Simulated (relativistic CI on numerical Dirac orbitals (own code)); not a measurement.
Method of calculation: Dirac-Coulomb-Breit CI, KLI orbitals optimised for each configuration, model QED (radiative potential, 1s self-energy scaled to tabulated hydrogen-like ionisation energies up to Z = 110 and extrapolated), unscaled Slater integrals (own radial code, finite nucleus).

Configuration list (outside the closed core [Ar] 3d10): 4s2 4p6 4d8, 4s2 4p6 4d7 4f, 4s2 4p5 4d9, 4s2 4p5 4d8 4f, 4s 4p6 4d9, 4s 4p6 4d8 4f, 4s2 4p6 4d7 5s, 4s2 4p6 4d6 4f 5s, 4s2 4p6 4d7 5p, 4s2 4p5 4d8 5s, 4s2 4p6 4d7 5f, 4s2 4p6 4d6 5s 5p, 4p6 4d9 4f, 4s2 4p6 4d7 6p, 4s 4p6 4d8 5p, 4p6 4d9 5p, 4p6 4d10, 4p5 4d10 4f, 4p6 4d9 5s, 4p5 4d10 5s, 4p5 4d9 4f 5s. Double excitations out of closed p, d and f shells are left out; levels of such configurations are missing from the list, as are those of other unlisted configurations, and high levels can miss mixing partners.

At this charge energies of transitions that change n are usually good to better than 1 %, and those within a shell (Δn = 0) to a few per cent.

Outline of the computed level scheme of Rg LXVIII. Lowest level of each configuration: 4s2 4p6 4d8 3F_4 at 0.000 eV; 4s2 4p6 4d7 4f 3G°_4 at 369.577 eV; 4s2 4p5 4d9 3F°_4 at 481.447 eV.

Some strong electric-dipole decays among the lowest 45 levels: 4s2 4p6 4d7 4f 3G°_5 → 4s2 4p6 4d8 3F_4 (1.6e+12 s⁻¹); 4s2 4p6 4d7 4f 3F°_3 → 4s2 4p6 4d8 1D_2 (1.5e+12 s⁻¹); 4s2 4p5 4d9 1D°_2 → 4s2 4p6 4d8 1D_2 (9.5e+11 s⁻¹); 4s2 4p6 4d7 4f 3D°_1 → 4s2 4p6 4d8 1S_0 (9.2e+11 s⁻¹); 4s2 4p6 4d7 4f 3F°_4 → 4s2 4p6 4d8 3F_4 (7.0e+11 s⁻¹); 4s2 4p6 4d7 4f 3P°_1 → 4s2 4p6 4d8 1D_2 (5.8e+11 s⁻¹); 4s2 4p5 4d9 3F°_4 → 4s2 4p6 4d8 3F_4 (5.5e+11 s⁻¹); 4s2 4p6 4d7 4f 3D°_1 → 4s2 4p6 4d8 1D_2 (4.5e+11 s⁻¹).

LS names give the leading component of a level, which can be under half, so a name can repeat, a term be missing and a line seem to break the LS rules.

Time and hardware: the run behind this took 5 s on one thread of AMD EPYC 7R43 (Zen 3). The host was shared with other jobs, which can slow a run.
